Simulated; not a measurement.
All-electron atom: Fe10+ in [Ne] 3s2 3p4 (the NIST ground configuration).

Calculated with a radial shooting solver on a logarithmic mesh with Libxc functionals: scalar-relativistic Kohn-Sham, SCAN, spin-polarised, spherical densities, finite nucleus; open shells are filled with parallel spins first; meta-GGA in the generalised Kohn-Sham scheme; Fermi nuclear charge, rms radius 3.7377 fm.

Energy parts (hartree):
total: -1234.03947
kinetic: 1249.69663
electron-nucleus: -2794.41978
Hartree: 358.82056
exchange-correlation: -48.13687

Orbitals (lengths in bohr, moments of r in powers of bohr; r(max) is where P^2 peaks):
orbital	occ.	eigenvalue (hartree)	<r^4>	r(max)	<r>	<1/r>
1s up	1	-267.7885	0.00005453	0.03828	0.05848	25.97
1s down	1	-267.7217	0.00005449	0.03827	0.05847	25.97
2s up	1	-40.04706	0.01196	0.2216	0.2651	5.604
2s down	1	-40.01148	0.01187	0.2218	0.2649	5.602
2p up	3	-35.53340	0.009111	0.1795	0.2340	5.480
2p down	3	-35.46478	0.009064	0.1797	0.2340	5.476
3s up	1	-11.79111	0.5268	0.6605	0.7228	1.975
3s down	1	-11.53583	0.5411	0.6619	0.7270	1.961
3p up	3	-10.40589	0.5748	0.6571	0.7275	1.884
3p down	1	-10.15289	0.5924	0.6580	0.7317	1.874

The highest occupied level is 3p down at -276.27 eV. The electron density at the nucleus is 1.525e+04 e/bohr^3 (large components only). The density falls to 0.001 e/bohr^3 at r = 1.81 bohr. Summed over all electrons, <r^2> = 4.218 bohr^2, which gives a Langevin (diamagnetic) susceptibility term of -3.34 x 10^-6 cm^3/mol.

The calculation behind this took 0.17 s on one thread (processor not recorded).
